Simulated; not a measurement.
System: C2H3B, charge 0, singlet. C2H3B (SMILES BC#C).
B3LYP-D3(BJ)/def2-TZVP minimum from the program:
```xyz
6

B     -1.1930    -0.0411    -0.7163
C      0.0924     0.0032     0.0555
C      1.1290     0.0389     0.6778
H      2.0405     0.0703     1.2251
H     -1.9423     0.8818    -0.6750
H     -1.4612    -0.9990    -1.3685
```
Charge 0, spin multiplicity 1.

Property: atomisation energy (electronic, to ground-state atoms), in kcal/mol. Open shells are spin-unrestricted; no spin-orbit coupling. CBS(X,Y): correlation extrapolated as X^-3, Hartree-Fock from the larger set (Q,5: extrapolated as (X+1)exp(-9√X)). A bracket is a step between two methods taken in the basis named. The functionals are non-relativistic, so their misses hold any scalar relativity. Double hybrids freeze cores in their MP2 part. '+ core + X2C': CCSD(T) terms for core correlation (cc-pwCVTZ) and scalar relativity (cc-pVTZ-DK). For partners of very few electrons the exact lower level stands in for a higher one.

CCSD(T)/CBS(cc-pVQZ,cc-pV5Z) + [CCSDT(Q) - CCSD(T)]/cc-pVTZ + core + X2C gives 586.4 kcal/mol.

What does PBE/def2-TZVPD give here, and how do the other levels compare?

PBE gives 601.2 kcal/mol, 14.8 kcal/mol above it. Differences of the others: r2SCAN/def2-TZVPD 3.3; B3LYP/def2-TZVPD 1.4; wB97M-V/def2-TZVPD 2.0; B2PLYP/def2-TZVPD -1.3; CCSD(T)/CBS(cc-pVQZ,cc-pV5Z) + core + X2C -0.3 kcal/mol. Nearer than PBE: r2SCAN/def2-TZVPD, B3LYP/def2-TZVPD, wB97M-V/def2-TZVPD, B2PLYP/def2-TZVPD, CCSD(T)/CBS(cc-pVQZ,cc-pV5Z) + core + X2C.
